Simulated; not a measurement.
Isolated molecules relaxed with PBE0-D4/def2-TZVP; ΔE leaves out vibrations. CCSD(T)/CBS is the MP2 limit (def2-TZVPP, def2-QZVPP) plus CCSD(T) − MP2 in def2-TZVPP, frozen cores. Functionals use def2-TZVPP. HSE06 is defined as in plane-wave codes. One conformer a species, not always the lowest.

`[AlH2][SiH]1C[SiH2]1` + `NCS` → `NC[S][AlH2]` + `C1[SiH2][SiH2]1`  (cleavage of the Al–Si bond)

`[AlH2][SiH]1C[SiH2]1`:

Cartesian coordinates in Å:
```
Al -0.992 -1.595 0.754
Si 1.038 -0.898 -0.321
C 1.340 0.964 -0.086
Si -0.529 0.932 -0.239
H -1.814 -2.678 -0.060
H -1.212 -1.286 2.293
H 0.908 -1.025 -1.813
H 1.892 1.453 -0.884
H 1.695 1.257 0.899
H -1.231 1.438 0.965
H -1.094 1.438 -1.507
```

`NCS`:

```xyz
8

N     1.011    0.374   -0.367
C    -0.250    0.286    0.333
S    -1.614   -0.220   -0.744
H     1.733    0.730    0.249
H     1.305   -0.535   -0.698
H    -0.527    1.284    0.681
H    -0.261   -0.377    1.206
H    -1.397   -1.542   -0.662
```

`NC[S][AlH2]`:

```xyz
10

N     0.703   -0.203   -1.710
C    -0.462   -0.148   -0.866
S    -0.306   -1.351    0.507
Al   -0.054   -0.027    2.206
H     1.513    0.185   -1.243
H     0.551    0.314   -2.567
H    -1.330   -0.465   -1.446
H    -0.685    0.836   -0.434
H     0.101   -0.673    3.639
H    -0.031    1.532    1.914
```

`C1[SiH2][SiH2]1`:

Z-matrix (Å, degrees):
```
C
Si 1 1.897
Si 1 1.897 2 72.6
H 1 1.088 2 117.1 3 112.0
H 1 1.088 2 117.1 3 -112.1
H 2 1.482 1 116.2 3 -111.6
H 2 1.482 1 116.2 3 111.6
H 3 1.482 1 116.2 2 111.6
H 3 1.482 1 116.2 2 -111.6
```

| level | ΔE (kJ/mol) | difference from CCSD(T)/CBS |
| --- | --- | --- |
| LDA (SPW92) | -42.5 | 21.7 |
| r2SCAN0-D4 | -62.9 | 1.3 |
| HSE06-D4 | -53.3 | 10.9 |
| BHLYP-D4 | -78.1 | -13.9 |
| ωB97X-V | -72.3 | -8.1 |
| ωB97M-V | -67.0 | -2.8 |
| PBE | -47.9 | 16.3 |
| LC-ωPBE | -69.6 | -5.4 |
| SCS-MP2/def2-TZVPP | -72.9 | -8.7 |
| MP2/def2-QZVPP | -69.7 | -5.5 |
| CCSD(T)/CBS | -64.2 | 0 |

Largest T1 diagnostic among the species: 0.015.

From BLYP to BHLYP (50 % exact exchange), in def2-TZVPP and without D4, ΔE moves by −14.6 kJ/mol. In def2-TZVPP, CCSD(T) changes the Hartree–Fock value by +40.5 kJ/mol (the triples alone add +6.6 kJ/mol) and MP2 changes it by +34.1 kJ/mol. Leaving LDA and LC-ωPBE aside and taking each functional with its dispersion term where it has one, the values, not all of them listed here, spread over 32.1 kJ/mol, from BHLYP-D4 to PBE-D4. LDA lies +5.5 kJ/mol from PBE without D4.

CCSD(T)/CBS has its own doubt, a few kJ/mol and more with outer-core shells, so smaller differences from it don't rank the levels.

Wall times of runs on species here (8 to 11 atoms): LC-wPBE/def2-TZVPP single point (4 runs), 1.6 to 7.5 s each; PBE0-D4/def2-TZVPP single point (4 runs), 1.8 to 9 s each; r2SCAN0-D4/def2-TZVPP single point (4 runs), 3 to 14 s each; wB97M-V/def2-TZVPP single point (4 runs), 7 to 31 s each; PBE0-D4/def2-TZVP relaxation (4 runs), 16 to 71 s each; PBE0-D4/def2-TZVP vibrational analysis (4 runs), 53 s to 6.6 min each. They ran on 2 threads of various AMD EPYC, Arm Neoverse and Intel Xeon processors. The hosts were shared with other jobs. The program was a development build.
